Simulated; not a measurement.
Ho4+, configuration [Xe] 4f8 5f1 (not the ground configuration).

All-electron calculation, Dirac Kohn-Sham, PBE, spin-unpolarised, spherical densities, finite nucleus; open shells fill j = l - 1/2 first; Fermi nuclear charge, rms radius 5.2022 fm. Program: a radial shooting solver on a logarithmic mesh with Libxc functionals.

Energy parts (hartree):
total: -12622.4741
kinetic: 13887.4492
electron-nucleus: -31021.6210
Hartree: 4780.7820
exchange-correlation: -269.0843

Orbitals (lengths in bohr, moments of r in powers of bohr; r(max) is where P^2 peaks; r(90%) holds 90 % of the orbital's charge):
orbital,occ.,eigenvalue (hartree),r(max),r(90%),<r^2>
1s1/2,2,-2039.270,0.01311,0.0376,0.0005883
2s1/2,2,-343.0670,0.07480,0.136,0.009113
2p1/2,2,-326.6637,0.05625,0.120,0.006583
2p3/2,4,-295.1800,0.06237,0.130,0.007806
3s1/2,2,-78.70266,0.2115,0.337,0.06031
3p1/2,2,-71.52013,0.1990,0.329,0.05590
3p3/2,4,-64.94662,0.2118,0.348,0.06279
3d3/2,4,-52.61960,0.1676,0.320,0.04964
3d5/2,6,-51.18433,0.1711,0.326,0.05155
4s1/2,2,-17.61408,0.4835,0.742,0.3015
4p1/2,2,-14.75472,0.4860,0.764,0.3146
4p3/2,4,-13.26069,0.5129,0.808,0.3514
4d3/2,4,-8.54205,0.5158,0.873,0.3933
4d5/2,6,-8.26738,0.5244,0.889,0.4072
4f5/2,6,-2.56108,0.5066,1.17,0.6254
4f7/2,2,-2.51752,0.5110,1.19,0.6394
5s1/2,2,-3.91005,1.098,1.71,1.611
5p1/2,2,-3.05651,1.178,1.89,1.924
5p3/2,4,-2.81556,1.246,1.99,2.154
5d3/2,0,-1.62814,1.519,2.60,3.535
5d5/2,0,-1.59894,1.546,2.65,3.652
5f5/2,1,-0.70690,2.896,4.88,12.31
5f7/2,0,-0.70504,2.912,4.89,12.40
6s1/2,0,-1.34819,2.493,3.74,7.858

The highest occupied level is 5f5/2 at -19.236 eV. The configuration is held as typed, so some empty levels lie below it. Summed over all electrons, <r^2> = 40.73 bohr^2, which gives a Langevin (diamagnetic) susceptibility term of -32.3 x 10^-6 cm^3/mol. The electron density at the nucleus is 8.055e+05 e/bohr^3. The density falls to 0.001 e/bohr^3 at r = 4.15 bohr.

Run on one thread of a shared host, so times are rough (Arm Neoverse V2): 0.16 s of CPU time, 0.16 s wall, 15 iterations on 2228 mesh points.
